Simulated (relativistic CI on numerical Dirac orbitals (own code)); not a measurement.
**Fl49+: sensitivity of the levels to the model**

Base calculation: Dirac-Coulomb-Breit CI, KLI orbitals optimised for each configuration, a model potential for QED, unscaled Slater integrals.

CI space (outside the closed core [Kr] 4d10): 4f¹⁴5s²5p³, 4f¹⁴5s²5p²5d, 4f¹⁴5s5p⁴, 4f¹⁴5s²5p5d², 4f¹⁴5p⁵, 4f¹⁴5s²5p²5f, 4f¹⁴5s5p³5d, 4f¹⁴5s²5p²5g, 4f¹⁴5s²5p5f², 4f¹⁴5s5p³5f, 4f¹⁴5p³5d², 4f¹²5s²5p⁵, 4f¹⁴5s²5p5d5f, 4f¹⁴5s5p³5g, 4f¹⁴5s²5p²6s, 4f¹³5s²5p⁴. Levels of other configurations are missing.

Variants: (1) configuration mixing switched off; (2) QED terms removed. Shifts of the energy above 4f¹⁴5s²5p³ ²P°3/2, in eV, for the lowest level and the first level of each name with at least 55 % of one term (blank where a level changes its place among those of its configuration and J or its character, or is not in the variant):

| Level | Base | Δ(1) | Δ(2) |
| --- | --- | --- | --- |
| 4f¹⁴5s²5p³ ²P°3/2 | 0.000 | 0.000 | 0.000 |
| 4f¹⁴5s²5p³ ⁴S°3/2 | 297.545 | +0.482 | +0.088 |
| 4f¹⁴5s²5p³ ²D°5/2 | 302.046 | +0.817 | +0.090 |
| 4f¹⁴5s²5p³ ²P°1/2 | 308.709 | +1.043 | +0.090 |
| 4f¹⁴5s5p⁴ ⁴P5/2 | 416.602 | +0.737 | +1.920 |
| 4f¹⁴5s5p⁴ ²S1/2 | 431.611 | +1.443 | +1.903 |
| 4f¹⁴5s²5p²5d ⁴D1/2 | 474.765 | -0.793 | +0.711 |
| 4f¹⁴5s²5p²5d ²G7/2 | 478.869 | -0.558 | +0.708 |
| 4f¹⁴5s²5p²5d ²G9/2 | 528.006 | -0.726 | +0.625 |
| 4f¹⁴5s²5p²5d ²F7/2 | 542.723 | -0.382 | +0.626 |
| 4f¹⁴5s5p⁴ ⁴P3/2 | 717.736 | -0.207 | +2.004 |
| 4f¹⁴5s5p⁴ ²D5/2 | 726.824 | +0.526 | +2.002 |
| 4f¹⁴5s5p⁴ ²P1/2 | 737.249 | -0.195 | +1.999 |

At this charge energies of transitions that change n are usually good to better than 1 %, and those within a shell (Δn = 0) to a few per cent.

Ionisation energy from the two ground configurations alone: base 2123.14 eV; QED terms removed 2123.65 eV.

LS names give the leading component of a level, which can be under half, so a name can repeat, a term be missing and a line seem to break the LS rules.

Time and hardware: 3 timed runs behind this took 0.78 to 0.92 s of wall time each, on one thread (processor not recorded).
